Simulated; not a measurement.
The same path of Cl4FH2OTa (9 atoms, charge 0, multiplicity 1) was run twice with different band settings. Lost on the way: F8–H9. Made: O2–H9.

All numbers below come from an electronic-structure code, RKS PBE-D4/def2-SVP.

Relaxed end points:

```xyz
9
Properties=species:S:1:pos:R:3
Ta 0.002 0.052 0.106
O 1.977 -0.225 0.290
H 2.284 -0.718 1.078
Cl -0.033 -0.336 2.442
Cl 0.438 0.633 -2.114
Cl -1.763 1.537 0.287
Cl -0.944 -1.967 -0.398
F 1.238 2.018 0.567
H 1.970 1.349 0.513
```

```xyz
9
Properties=species:S:1:pos:R:3
Ta -0.146 0.479 0.168
O 2.077 -0.257 0.268
H 2.204 -0.820 1.060
Cl -0.028 -0.046 2.481
Cl 0.372 0.880 -2.080
Cl -2.278 1.303 0.170
Cl -0.519 -1.782 -0.301
F 0.852 2.053 0.585
H 2.636 0.534 0.421
```

Common settings: spring 5.0 eV/Å²; optimiser quadratic models (default); start path through a guess of the saddle point; force threshold 0.03 eV/Å; iteration limit 60; end points relaxed.

| run | movable images | climbing image |
| --- | --- | --- |
| 1 | 7 | yes |
| 2 | 4 | no |

(1) What does each run give, and how far can it be trusted?

Answers

(1) Run 1: converged after 14 iterations, highest image 0.008 eV above the first end. The top lies less than 8 meV above the higher end, about what the thresholds resolve: that end is a shoulder or a very shallow well. A vibrational analysis at the climbing image gives one clearly imaginary mode, 258i cm⁻¹: a first-order saddle point.
Run 2: converged after 12 iterations, highest image 0.000 eV above the first end. The highest image is an end point: on this band no image between the ends rises above it.
The orbitals stay closed-shell, which can raise the energy where a bond breaks towards radicals; this wasn't checked here.

Wall time of the runs: PBE-D4/def2-SVP relaxation (2 runs, 9 atoms), 26 to 32 s each; PBE-D4/def2-SVP vibrational analysis, 90 s; PBE-D4/def2-SVP path search (2 runs, 9 atoms), 2.2 to 4.4 min each. They ran on 4 threads of Arm Neoverse V1. Launch command: `dft run input.yaml --threads 4 --pin off --max-ram 5120MiB --backend cpu --events-out ev --progress --plain --runs-dir out`. Each time covers all that its run computed. The hosts were shared, and the program was a development build.
